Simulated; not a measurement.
A geometry optimisation was started from the structure below. H6O3Si3 (intended: SMILES O1[SiH2]O[SiH2]O[SiH2]1), flat 2D drawing taken as the geometry.

```xyz
12

Si     1.7251     0.0000     0.0000
O      0.8624    -1.4941     0.0000
Si    -0.8628    -1.4941     0.0000
O     -1.7254     0.0000     0.0000
Si    -0.8628     1.4941     0.0000
O      0.8624     1.4941     0.0000
H      2.8511     0.9448     0.0000
H      2.8532    -0.9467     0.0000
H     -0.6075    -2.9421     0.0000
H     -2.2445    -1.9970     0.0000
H     -2.2441     1.9968     0.0000
H     -0.6071     2.9444     0.0000
```
Charge 0, spin multiplicity 1.

### Question
Describe the outcome of relaxing it with B3LYP (VWN5)-D3(BJ)/def2-TZVP, restricted.

### Answer
After 6 energy evaluations the energy has fallen by 96.1 kcal/mol and the intended bonds are there. The end point (D3h): saddle of order 3, 863i, 863i, 794i cm⁻¹. The lowest imaginary mode moves mainly H7, H8, H12, H9, H11. The symmetry of the start probably held the run here.
Pushed off the saddle, the structure relaxes by a further 186.3 kcal/mol and now the bonds are those of the previous point (now against before: sorted bond angles differing by up to 70°). The end point (D3h): minimum.

Final geometry:
```xyz
12

Si     1.7372    -0.0001     0.0000
O      0.7667    -1.3022     0.2618
Si    -0.8687    -1.4753     0.2944
O     -1.5336     0.0001     0.0000
Si    -0.8684     1.4754    -0.2944
O      0.7670     1.3021    -0.2618
H      2.5690     0.2398     1.1941
H      2.5690    -0.2402    -1.1941
H     -1.2834    -2.4196    -0.7600
H     -1.2860    -1.9441     1.6291
H     -1.2857     1.9444    -1.6291
H     -1.2830     2.4198     0.7600
```

Bonds are judged by distance (1.2 times the sum of covalent radii, 1.32 for bridging hydrogen, 1.5 where pieces are held stiffly; atoms across a flat four-ring of two O, N, S or halogen bridges, and doubly bridged s-block atoms, are not joined).
